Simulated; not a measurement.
System: C4H6B (charge 0, doublet). SMILES: [C]#CB(C)C
Coordinates optimised at B3LYP-D3(BJ)/def2-TZVP:
```
B
C 1 1.4961
C 2 1.2719 1 165.31
C 1 1.5711 2 120.69 3 3.06
H 4 1.0890 1 114.50 2 -24.01
H 4 1.0921 5 109.79 1 126.69
H 4 1.0980 5 107.04 6 115.21
C 1 1.5772 2 118.43 3 -177.23
H 8 1.0888 1 115.29 2 -18.64
H 8 1.0927 9 109.62 1 125.87
H 8 1.0976 9 107.49 10 115.33
```
Charge 0, spin multiplicity 2.

Wanted: atomisation energy, in kcal/mol. Conventions: six Cartesian d functions in 6-31G* and its kin unless marked 5d; non-relativistic; no spin-orbit coupling; atomisation electronic, to ground-state atoms; dispersion terms only where a functional's name holds one; UHF or UKS for open shells. Ab initio and DFT rows: single points at B3LYP-D3(BJ) geometries.

| species | coefficient | E at PBE/6-31G*, Eh | E at B3LYP/def2-TZVPD, Eh |
|---|---|---|---|
| [C]#CB(C)C | -1 | -180.46222 | -180.80551 |
| B atom | +1 | -24.60094 | -24.66397 |
| C atom | +4 | -37.78288 | -37.85953 |
| H atom | +6 | -0.49743 | -0.50215 |

 1 Eh = 627.5095 kcal/mol.

**Question.** Work the quantity out at each level.

**Answer.** 
- PBE/6-31G*: the sum of coefficient times E is 1.74518 Eh, or 1095.12 kcal/mol. Result: 1095.1 kcal/mol.
- B3LYP/def2-TZVPD: the sum of coefficient times E is 1.69052 Eh, or 1060.82 kcal/mol. Result: 1060.8 kcal/mol.
